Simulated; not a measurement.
Al(SMe2)Me3 (C5H15AlS). Charge 0, multiplicity 3. Geometry PBE-D4/def2-SVP, that of the neutral singlet; atoms count from 1.

```xyz
22

Al    0.7969   -0.7138    0.1686
S    -1.1854    0.2694   -1.0528
C    -0.6814    2.0032   -1.2798
C    -2.4089    0.4394    0.2828
H    -0.3060    2.4266   -0.3285
H    -1.5308    2.5969   -1.6692
H     0.1365    1.9973   -2.0249
H    -1.9511    0.9101    1.1745
H    -3.2764    1.0292   -0.0711
H    -2.7379   -0.5852    0.5386
C     1.1369    0.6898    1.5466
H     1.9161    0.3246    2.2539
H     0.2554    0.9384    2.1790
H     1.5291    1.6432    1.1293
C     2.0598   -0.8035   -1.3662
H     3.0344   -1.2281   -1.0368
H     2.2937    0.1906   -1.8066
H     1.6956   -1.4559   -2.1887
C    -0.0729   -2.3954    0.7846
H     0.6797   -3.0542    1.2731
H    -0.5108   -2.9903   -0.0462
H    -0.8725   -2.2323    1.5399
```

At PBE0-D4/def2-TZVP a singlet of charge 0 lies 5.58 eV below the triplet at the same geometry.

(1) Estimate the Mulliken populations from the PBE0/def2-TZVP orbitals of the program.

(2) Where does the spin sit?

(3) And the Mayer bond orders between heavy atoms (over 0.3)?

Results:

(1) 
| atom | charge (e) | spin (α − β) |
| --- | --- | --- |
| Al1 | 0.49 | 0.06 |
| S2 | -0.06 | 1.50 |
| C3 | -0.27 | -0.01 |
| C4 | -0.27 | -0.01 |
| H5 | 0.12 | 0.09 |
| H6 | 0.12 | 0.06 |
| H7 | 0.13 | 0.03 |
| H8 | 0.12 | 0.09 |
| H9 | 0.12 | 0.06 |
| H10 | 0.14 | 0.03 |
| C11 | -0.62 | 0.06 |
| H12 | 0.15 | 0.01 |
| H13 | 0.13 | 0.00 |
| H14 | 0.14 | 0.00 |
| C15 | -0.61 | 0.00 |
| H16 | 0.12 | 0.01 |
| H17 | 0.12 | 0.00 |
| H18 | 0.13 | 0.00 |
| C19 | -0.61 | 0.01 |
| H20 | 0.13 | 0.02 |
| H21 | 0.13 | 0.00 |
| H22 | 0.12 | 0.00 |
Mulliken values depend strongly on the basis.

(2) Summed by element: Al 0.06, S 1.50, C 0.05, H 0.39, of 2 unpaired in all. Largest on single atoms: S2 1.50, H8 0.09, H5 0.09.

(3) Al1–S2 0.44 (2.53 Å); Al1–C11 0.90 (2.00 Å); Al1–C15 0.96 (1.99 Å); Al1–C19 0.94 (1.99 Å); S2–C3 0.59 (1.82 Å); S2–C4 0.61 (1.82 Å).
